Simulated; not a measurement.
Someone proposes this structure and relaxes it. Ti(OH)4, start shape: square planar.

```xyz
9

Ti     0.0000     0.0000     0.0000
O      2.2445     0.0000     0.0000
H      2.6544     0.0000     0.8791
O      0.0000     2.2445     0.0000
H      0.0000     2.6544    -0.8791
O     -2.2445     0.0000     0.0000
H     -2.6544     0.0000    -0.8791
O      0.0000    -2.2445     0.0000
H      0.0000    -2.6544     0.8791
```
Charge 0, spin multiplicity 1.

Problem. What does the optimisation end at, by B3LYP (VWN5)/def2-TZVP, restricted?

Solution. After 33 energy evaluations the energy has fallen by 182.4 kcal/mol and the intended bonds are there, in a shape that is tetrahedral. The end point (S4): minimum.

Final geometry:
```xyz
9

Ti     0.0000     0.0000     0.0000
O      1.2849    -0.0837     1.2772
H      2.1610     0.3104     1.3061
O      0.4068     1.2897    -1.2083
H      0.0190     2.1581    -1.3470
O     -1.5797     0.3785     0.8063
H     -2.4451    -0.0262     0.7018
O     -0.1119    -1.5845    -0.8750
H      0.2650    -2.4423    -0.6610
```

Bonds are judged by distance (1.2 times the sum of covalent radii, 1.32 for bridging hydrogen, 1.5 where pieces are held stiffly; atoms across a flat four-ring of two O, N, S or halogen bridges, and doubly bridged s-block atoms, are not joined).
